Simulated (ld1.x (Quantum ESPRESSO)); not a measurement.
PBEsol TM dataset for In (Z = 49), scalar-relativistic all-electron reference.

ld1.x (Quantum ESPRESSO) 7.5 input, shortened:

```
&input
   title='In', zed=49., rel=1, dft='PBESOL', iswitch=3,
   config='[Kr] 4d10 5s1 5p0'
 /
 &inputp
   pseudotype=2, tm=.true., lloc=0,
   nlcc=.false.
 /
2
5P  2  1   0.00   0.00  0.85  0.85  0.0
5S  1  0   1.00   0.00  0.95  0.95  0.0
 &test
   configts(1)='5s1 5p0'
 /
```

All-electron outer shells of the reference configuration (PBEsol, scalar-relativistic, ld1.x):

| shell | level (eV) | outermost node (bohr) | outermost maximum (bohr) |
| --- | --- | --- | --- |
| 5s | -23.68 | 1.02 | 2.03 |
| 5p | -16.14 | 1.13 | 2.45 |

Question: Does this generation succeed?

Answer: No. ld1.x (Quantum ESPRESSO) 7.5 stopped with "run_pseudo: Errors in PS-KS equation": the pseudo-atom solver did not find the valence states with the expected number of nodes, which is the usual sign of a ghost state. The 5p radius of 0.85 bohr lies inside the outermost node of the all-electron wave at 1.13 bohr; The 5s radius of 0.95 bohr lies inside the outermost node of the all-electron wave at 1.02 bohr. Before that it printed "Warning: n=1, l=0 expected 0 nodes, found 2".

The run behind this lasted 0.23 s of wall time on one thread (processor not recorded).
